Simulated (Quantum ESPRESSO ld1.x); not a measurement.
Values are calculated unless marked as measured or tabulated.
All-electron atom: Pa II in [Rn] 5f2 7s2. Code: ld1.x of Quantum ESPRESSO 7.5. Model: scalar-relativistic Kohn-Sham, LDA (Slater exchange, VWN5 correlation), spin-polarised, spherical densities, point nucleus; open shells are filled with parallel spins first.

Normalised radial functions P(r) = r R(r), r in bohr:

```
   r/bohr * 6s up (the largest magnitude, 0.976, reaches the edge; | marks zero)
 0.002291                             |  *
 0.003155                             |  *
  0.00431                             |  *
 0.005935                             |   *
 0.008108                             |  *
  0.01117                             | *
  0.01538                             *
  0.02101                           * |
  0.02893                        *    |
  0.03952                        *    |
  0.05443                          *  |
  0.07496                             |  *
   0.1024                             |      *
    0.141                             |    *
   0.1927                        *    |
   0.2653                   *         |
   0.3654                             *
   0.4991                             |             *
   0.6874                             |        *
   0.9391                 *           |
    1.293  *                          |
    1.767       *                     |
    2.433                   *         |
    3.351                           * |
    4.577                             *
    6.304                             *
    8.612                             *
    11.86                             *
```

6s up: eigenvalue -53.697 eV, 5 radial nodes at r = 0.0157, 0.0643, 0.165, 0.365, 0.797 bohr, <r> = 1.50 bohr, 90 % of the charge inside 2.13 bohr.

Timing: the run behind this took 0.98 s of wall time on one thread (processor not recorded).
